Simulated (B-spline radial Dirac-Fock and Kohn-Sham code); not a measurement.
Electron momentum distribution of Lr⁵⁴⁺: Compton profiles

System: lawrencium as Lr⁵⁴⁺ in the configuration 1s2 2s2 2p6 3s2 3p6 3d10 4s2 4p6 4d10 4f3.

These are calculated numbers from a B-spline atomic structure program; the model is the impulse approximation on relativistic Hartree-Fock (Dirac-Fock) wave functions, averaged over the configuration. pz is in atomic units of momentum; subshell profiles are per electron, for a selection of subshells; open shells are spread over both j values by their weights.

```
  pz   J total  J 1s1/2   J 4p3/2   J 4f5/2   J 4f7/2
   0     1.706  0.00613    0.0609    0.0334    0.0338
0.62     1.702  0.00613    0.0609    0.0334    0.0338
 0.9     1.699  0.00613    0.0608    0.0334    0.0338
 1.3     1.691  0.00613    0.0607    0.0334    0.0338
 1.9     1.673  0.00613    0.0603    0.0334    0.0338
 2.7     1.638  0.00612    0.0589    0.0334    0.0338
 3.9     1.561  0.00611    0.0538    0.0333    0.0338
 5.6     1.400  0.00610    0.0408    0.0331    0.0335
 8.1     1.099  0.00605    0.0192    0.0311    0.0314
  12    0.6955  0.00596   0.00620    0.0224    0.0223
  17    0.4238  0.00580   0.00531   0.00990   0.00962
  24    0.2382  0.00549   0.00166   0.00230   0.00215
  35    0.1054  0.00489  0.000427  0.000222  0.000198
  50   0.04209  0.00396  0.000321  1.39e-05  1.14e-05
  72   0.01560  0.00272  9.43e-05    < 1e-6    < 1e-6
 100  0.006475  0.00161  1.86e-05    < 1e-6    < 1e-6
```

J(0) = 1.706. The 4d5/2 subshell gives the largest part, 16 %.

Mean momentum ⟨p⟩ by subshell (a.u.): 1s1/2 142, 2s1/2 50.0, 2p1/2 64.2, 2p3/2 47.3, 3s1/2 24.3, 3p1/2 28.9, 3p3/2 23.9, 3d3/2 28.6, 3d5/2 27.3, 4s1/2 14.0, 4p1/2 15.8, 4p3/2 14.0, 4d3/2 15.8, 4d5/2 15.3, 4f5/2 17.1, 4f7/2 16.9.
